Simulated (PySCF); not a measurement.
**Polarisability and C₆ of Hs⁸⁵⁺ (hassium, charge +85)**

[Ar] 3d5, high-spin 6S determinant. Computed with PySCF 2.14 in an uncontracted even-tempered set (16 s from 32 bohr⁻², ratio 2.5; 10 p from 42 bohr⁻², ratio 2.5; 7 d from 42 bohr⁻², ratio 2.5; 4 f from 160 bohr⁻², ratio 2.7; 3 g from 230 bohr⁻², ratio 2.7), with the non-relativistic Hamiltonian (point nucleus). Coupled (time-dependent) response in atomic units; α is the mean over directions.

```
method  mean α (bohr³)  C₆ (like pair)      S(−4)
   UHF       0.0009042       2.101e-05  2.109e-06
  PBE0       0.0008984       2.098e-05  2.057e-06
```

S(−4) is the Cauchy moment in α(ω) = α(0) + S(−4) ω² + …

α(iu) at PBE0:

```json
{"u (hartree)": "0", "α(iu) (bohr³)": "0.0008984"}
{"u (hartree)": "3.00", "α(iu) (bohr³)": "0.0008804"}
{"u (hartree)": "6.00", "α(iu) (bohr³)": "0.0008312"}
{"u (hartree)": "12.0", "α(iu) (bohr³)": "0.0006882"}
{"u (hartree)": "18.0", "α(iu) (bohr³)": "0.0005514"}
{"u (hartree)": "24.0", "α(iu) (bohr³)": "0.0004487"}
{"u (hartree)": "30.0", "α(iu) (bohr³)": "0.0003772"}
{"u (hartree)": "45.0", "α(iu) (bohr³)": "0.0002788"}
{"u (hartree)": "60.0", "α(iu) (bohr³)": "0.0002328"}
{"u (hartree)": "90.0", "α(iu) (bohr³)": "0.0001898"}
{"u (hartree)": "150", "α(iu) (bohr³)": "0.0001487"}
```

A single London oscillator, α(iu) = α/(1 + u²/ω²), gives C₆ = (3/4) ω α². Matching the computed C₆ needs ω = 4 × 2.098e-05 / (3 × 0.0008984²) = 34.7 hartree.

For an ion, C₆ is the dispersion term alone; charge-induced terms of lower order in 1/R come first.

A non-relativistic calculation at this Z misses sizeable relativistic shifts. Spin-orbit coupling, which splits the p, d and f shells strongly at this Z, is absent. Spin-orbit coupling is strong in this species (close to jj coupling), so the high-spin LS determinant is a model state, not a physical level.
